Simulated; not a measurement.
Results of a calculation; reference values are marked as such.
No8+, configuration [Rn] 5f8. Level of theory: scalar-relativistic Kohn-Sham, SCAN, spin-polarised, spherical densities, finite nucleus; open shells are filled with parallel spins first (spin-orbit coupling, left out, can overturn this in heavy ions); meta-GGA in the generalised Kohn-Sham scheme; Fermi nuclear charge, rms radius 5.9 fm (estimated from 0.836 A^(1/3) + 0.57 fm) (a radial shooting solver on a logarithmic mesh with Libxc functionals).

Unscreened Slater integrals over Kohn-Sham orbitals (cm^-1). They are taken over the spin-up orbitals.

| integral | value |
|---|---|
| F0(5f,5f) | 225540 |
| F2(5f,5f) | 115580 |
| F4(5f,5f) | 77015 |
| F6(5f,5f) | 57168 |
| F0(5f,6p) | 170910 |
| F2(5f,6p) | 73369 |
| G2(5f,6p) | 38673 |
| G4(5f,6p) | 30572 |
| F0(5f,6s) | 193220 |
| G3(5f,6s) | 53552 |
| F0(6p,6p) | 148790 |
| F2(6p,6p) | 82698 |
| F0(6p,6s) | 159990 |
| G1(6p,6s) | 100130 |
| F0(6s,6s) | 176030 |

Derived for the open shells (J is the average intra-shell exchange parameter used in DFT+U). 5f: F4/F2 = 0.666, F6/F2 = 0.495, J = (286 F2 + 195 F4 + 250 F6)/6435 = 9692 cm^-1.

The run behind this took 0.35 s on one thread (processor not recorded).
